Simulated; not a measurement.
Reactions of `S=C[SiH2][SnH3]`.

Gas-phase electronic energies from the program, PBE0-D4/def2-TZVP geometries. CBS: MP2 limit from def2 TZ/QZ plus the TZ coupled-cluster correction, frozen cores. This one scheme is used for every species. DFT in def2-TZVPP. def2 core potentials past Kr. For Br, Se, Sn outer-core shells are correlated without core-valence functions, which leaves a few kJ/mol of doubt a bond. Scalar relativity is left out up to krypton. One conformer a species, not always the lowest.

```json
{"reaction": "`S=C[SiH2][SnH3]` + H₂O → `O[SiH2]C=S` + `[SnH4]`", "PBE-D4 (kcal/mol)": "-12.7", "CCSD/CBS(def2) (kcal/mol)": "-15.5", "ωB97M-V (kcal/mol)": "-18.1"}
{"reaction": "`S=C[SiH2][SnH3]` + `O[SiH2]CC[SiH3]` → `[SiH3]C[SiH2]C=S` + `O[SiH2][CH2][SnH3]`", "PBE-D4 (kcal/mol)": "-3.8", "CCSD/CBS(def2) (kcal/mol)": "-8.2", "ωB97M-V (kcal/mol)": "-8.0"}
{"reaction": "`S=C[SiH2][SnH3]` + `Cl[SiH2]Br` → `S=C[SiH2]Br` + `Cl[SiH2][SnH3]`", "PBE-D4 (kcal/mol)": "2.0", "CCSD/CBS(def2) (kcal/mol)": "1.1", "ωB97M-V (kcal/mol)": "1.1"}
{"reaction": "`S=C[SiH2][SnH3]` + NH₃ → `N[SiH2]C=S` + `[SnH4]`", "PBE-D4 (kcal/mol)": "-1.6", "CCSD/CBS(def2) (kcal/mol)": "-4.5", "ωB97M-V (kcal/mol)": "-6.5"}
{"reaction": "`S=C[SiH2][SnH3]` + NH₃ → `N[SiH2][SnH3]` + `C=S`", "PBE-D4 (kcal/mol)": "-5.6", "CCSD/CBS(def2) (kcal/mol)": "-8.9", "ωB97M-V (kcal/mol)": "-9.0"}
{"reaction": "`S=C[SiH2][SnH3]` + H₂ → `[SiH3]C=S` + `[SnH4]`", "PBE-D4 (kcal/mol)": "6.0", "CCSD/CBS(def2) (kcal/mol)": "2.6", "ωB97M-V (kcal/mol)": "1.6"}
{"reaction": "`S=C[SiH2][SnH3]` + `O=CC[SiH3]` → `O=[CH][SnH3]` + `[SiH3]C[SiH2]C=S`", "PBE-D4 (kcal/mol)": "10.1", "CCSD/CBS(def2) (kcal/mol)": "9.7", "ωB97M-V (kcal/mol)": "8.5"}
{"reaction": "`S=C[SiH2][SnH3]` + H₂Se → `S=C[SiH2][SeH]` + `[SnH4]`", "PBE-D4 (kcal/mol)": "-6.0", "CCSD/CBS(def2) (kcal/mol)": "-7.4", "ωB97M-V (kcal/mol)": "-8.3"}
{"reaction": "`S=C[SiH2][SnH3]` + `NS` → `S=C[SiH2]S` + `[NH2][SnH3]`", "PBE-D4 (kcal/mol)": "-25.4", "CCSD/CBS(def2) (kcal/mol)": "-30.0", "ωB97M-V (kcal/mol)": "-29.0"}
{"reaction": "`S=C[SiH2][SnH3]` → `[CH2]1[SiH2][S][SnH2]1`", "PBE-D4 (kcal/mol)": "-54.7", "CCSD/CBS(def2) (kcal/mol)": "-59.6", "ωB97M-V (kcal/mol)": "-58.4"}
```

Q: Give the CCSD(T)/CBS values in the same order. (Best estimate.)

A: The calculation gave: -14.9, -8.4, 1.3, -3.9, -8.0, 4.0, 9.3, -7.2, -30.0, -59.2 kcal/mol.

Largest T1 diagnostic: 0.016, for `C=S`.

Wall times of runs on species here (2 to 15 atoms): PBE-D4/def2-TZVPP single point (24 runs), 0.1 to 4 s each on 2 to 4 threads, plus one NVIDIA H100 GPU for one of the runs; B97M-V/def2-TZVPP single point (20 runs), 0.15 to 16 s each on 2 to 4 threads, plus one NVIDIA H100 GPU for one of the runs; PBE0-D4/def2-TZVP relaxation (24 runs), 0.15 s to 2.6 min each on 2 to 4 threads, plus one NVIDIA H100 GPU for one of the runs; PBE0-D4/def2-TZVP vibrational analysis (20 runs), 0.15 s to 4.1 min each on 2 to 4 threads, plus one NVIDIA H100 GPU for one of the runs. They ran on various AMD EPYC, Arm Neoverse and Intel Xeon processors (where recorded). Some hosts and some GPUs were shared, and the program was a development build.
